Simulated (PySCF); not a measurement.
Numbering as in the mapped SMILES `[CH3:1][C:2](=[O:3])[NH:4][GaH2-:5][AsH3+:6]`; H(Xn) means a hydrogen on atom n.

Geometry: PBE0-D3(BJ)/def2-SVP; GIAO absolute shieldings from PySCF 2.14.0 with density-fitted response routines, gas phase, non-relativistic, averaged over equivalent atoms.

At PBE0/pcSseg-1 (195 basis functions, 60 s wall time on 1 thread of an Intel Xeon, shared host):
```csv
atoms,σ (ppm)
C2,5.6
C1,159.0
O3,-68.0
N4,134.4
Ga5,1560.2
As6,1723.6
H(Ga5),26.91
H(As6),26.97
H(N4),27.58
H(C1),29.45
```

**Question.** What do these become at WP04/pcSseg-1?

**Answer.** 
| atoms | σ at WP04/pcSseg-1 | change |
| --- | --- | --- |
| C2 | -8.3 | -13.9 |
| C1 | 145.6 | -13.4 |
| O3 | -65.7 | +2.3 |
| N4 | 115.2 | -19.2 |
| Ga5 | 1557.6 | -2.6 |
| As6 | 1594.0 | -129.6 |
| H(Ga5) | 27.83 | +0.92 |
| H(As6) | 27.71 | +0.74 |
| H(N4) | 27.71 | +0.13 |
| H(C1) | 29.78 | +0.33 |

The largest change is at As6 (arsenic bonded to Ga, 3 H). Cost: 195 basis functions, 37 s wall time on 1 thread of an Intel Xeon, shared host.

Relativistic effects, spin–orbit coupling among them, are left out; they matter for As, Ga and for the light atoms bonded to it. Hydrogen bonding in solution deshields acid and N–H amide carbonyl carbons by as much as 10 ppm beyond these values.
